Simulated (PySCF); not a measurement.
Structure problem from calculated spectra and properties.

Elements present: C, F, H and N. Monoisotopic mass: 103.0113 u (electron mass counted); charge -1.

* NMR, other nuclei: isotropic shieldings of nuclei other than C and H, by class: 28 (1 N), 39 (1 N), 306 (1 F), 336 (1 F) ppm [GIAO PBE0/pcSseg-1]
* Rotational structure: rotational constants A, B, C: 7.538, 2.108, 1.647 GHz [PBE0-D3(BJ)/def2-SVP]
* Couplings: largest of the computed one-bond spin–spin couplings (means over like bonds): 19F–13C -287.9, 19F–13C -255.3, 13C–1H +184.8, 13C–13C +87.5, 15N–13C -9.7, 15N–13C -8.8, 15N–13C -8.3, 15N–13C +0.8 Hz [B3LYP/pcJ-1]
* XPS: C1s 285.4, C1s 287.5, C1s 288.0, N1s 399.0, N1s 399.2, F1s 688.0, F1s 688.2 eV [ΔSCF SCAN, pcX-2 on the ionised atom, pcseg-1 elsewhere, spin-free X2C]
* 13C NMR: chemical shifts (computed TMS as zero) by class: 159.4 (1 C), 156.8 (1 C), 94.0 (1 C) ppm [GIAO PBE0/pcSseg-1]
* 1H NMR: chemical shifts (computed TMS as zero) by class: 5.39 (1 H) ppm [GIAO PBE0/pcSseg-1]

Electronic properties: PySCF, gas phase, density fitting. Levels stand in brackets. Geometry: PBE0-D3(BJ)/def2-SVP; no solvent, vibrations or thermal averaging. No diffuse functions stand in pcJ-1 and pcSseg-1, which bears on an anion's orbital energies. NMR values are class means; diastereotopic atoms form classes of their own.

Q: Which formula fits the mass and the elements?

A: C3HF2N2 (calculated 103.0113). No other formula that holds each of these elements comes within 0.0003 u with a fitting electron parity and a possible valence count.

Q: Propose a structure and show how it fits.

A: Numbering: `[F:1][c:2]1[cH:3][n:4][c:5]([F:6])[n-:7]1`. 3 carbons fall into 3 classes; from least to most shielded: aromatic C–F carbon [C2] (159.4 ppm), aromatic C–F carbon [C5] (156.8 ppm), aromatic CH next to a ring nitrogen [C3] (94.0 ppm). The one hydrogen (5.39 ppm): aromatic hydrogen. The other shieldings belong to: 28 ppm, ring nitrogen [N4]; 39 ppm, two-coordinate ring nitrogen [N7]; 306 ppm, aryl fluorine [F6]; 336 ppm, aryl fluorine [F1]. The couplings run between: -287.9 Hz, aryl fluorine [F1] and aromatic C–F carbon [C2]; -255.3 Hz, aryl fluorine [F6] and aromatic C–F carbon [C5]; +184.8 Hz, aromatic CH next to a ring nitrogen [C3] and its hydrogen; +87.5 Hz, aromatic C–F carbon [C2] and aromatic CH next to a ring nitrogen [C3]; -9.7 Hz, two-coordinate ring nitrogen [N7] and aromatic C–F carbon [C5]; -8.8 Hz, two-coordinate ring nitrogen [N7] and aromatic C–F carbon [C2]; -8.3 Hz, ring nitrogen [N4] and aromatic C–F carbon [C5]; +0.8 Hz, ring nitrogen [N4] and aromatic CH next to a ring nitrogen [C3]. The core levels belong to: C1s 285.4 eV, aromatic CH next to a ring nitrogen [C3]; C1s 287.5 eV, aromatic C–F carbon [C2]; C1s 288.0 eV, aromatic C–F carbon [C5]; N1s 399.0 eV, ring nitrogen [N4]; N1s 399.2 eV, two-coordinate ring nitrogen [N7]; F1s 688.0 eV, aryl fluorine [F6]; F1s 688.2 eV, aryl fluorine [F1]. The optimised geometry has point group Cs and is an asymmetric top. Structure: `Fc1cnc(F)[n-]1`. The assignments are read from this structure; whether some other isomer fits the data as well wasn't checked.

Cost: 4 timed runs behind this (inputs of 8 atoms) took 7.8 to 46 s of wall time each, on one thread (processor not recorded). Of these: PBE0/pcSseg-1 NMR shielding, 7.8 s; B3LYP/pcJ-1 indirect spin-spin coupling, 27 s; PBE0-D3(BJ)/def2-SVP geometry optimisation, 28 s. This isn't a like-for-like benchmark.
